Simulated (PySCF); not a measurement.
Here is a job for PySCF.
```python
from pyscf import gto, scf, dft, solvent

mol = gto.Mole()
mol.atom = '''
    N     0.000000   -0.000000    0.000000
    H     0.015026    1.027722   -0.019448
    H     0.882651   -0.526736    0.017100
    H    -0.897677   -0.500986    0.002349
'''
mol.basis = 'cc-pvdz'
mol.charge = 1
mol.spin = 1
mol.verbose = 4
mol.build()

mf = dft.UKS(mol)
mf.xc = 'pbe0'
mf = mf.PCM()
mf.with_solvent.method = 'IEF-PCM'
mf.with_solvent.eps = 8.93
mf.kernel()
```

### Question
What does this run give for the Mulliken (on the basis functions themselves) charges in atom order, total energy, HOMO energy, number of basis functions, <S^2>?

### Answer

| Property | Value |
|---|---|
| Mulliken (on the basis functions themselves) charges in atom order | N1 0.24, H2 0.25, H3 0.25, H4 0.25 |
| total energy | -56.2450 Eh |
| HOMO energy | -13.43 eV |
| number of basis functions | 29 |
| <S^2> | 0.754 |

These values belong to the state on which the SCF converged, which isn't shown to be the lowest.
